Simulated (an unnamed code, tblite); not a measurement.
Cost and result up the ladder for GaMe2Br (C₂H₆BrGa) (10 atoms). The state is a singlet with charge 0. Geometry: r2SCAN-D4/def2-SVP.

```xyz
10

Ga   -0.4156    0.3406    0.0717
C    -0.9094   -1.5338   -0.1898
H    -0.5203   -2.1422    0.6435
H    -0.4572   -1.9232   -1.1164
H    -1.9996   -1.6615   -0.2408
C     1.3568    1.1662    0.1160
H     1.8264    1.0910   -0.8790
H     2.0115    0.6360    0.8265
H     1.3018    2.2267    0.3987
Br   -2.1945    1.8003    0.3696
```

The unnamed code on 4 threads of Arm Neoverse V2 on a shared host; xTB runs through tblite. Times are rough, summed over both states, and most runs start from the orbitals of an earlier one. PBE0-D4/def2-TZVP serves as the yardstick here, not as an exact answer. The other state is a triplet.

The xTB rows come from tblite.

xTB has no spin-polarisation term.

```tsv
level	functions	vertical triplet (eV)	difference from PBE0-D4/def2-TZVP (eV)
GFN2-xTB	32	4.82	-0.20
r2SCAN-D4/def2-TZVP	194	4.74	-0.27
PBE0-D4/def2-TZVP	194	5.01	0.00
PBE-D4/def2-TZVP	194	4.63	-0.38
GFN1-xTB	38	5.69	0.67
```

(1) Estimate how long each takes.

## Answers

(1) PBE-D4/def2-TZVP 4.4 s; PBE0-D4/def2-TZVP 8.4 s; r2SCAN-D4/def2-TZVP 11 s. On shared hardware such times vary by a factor of up to 3.
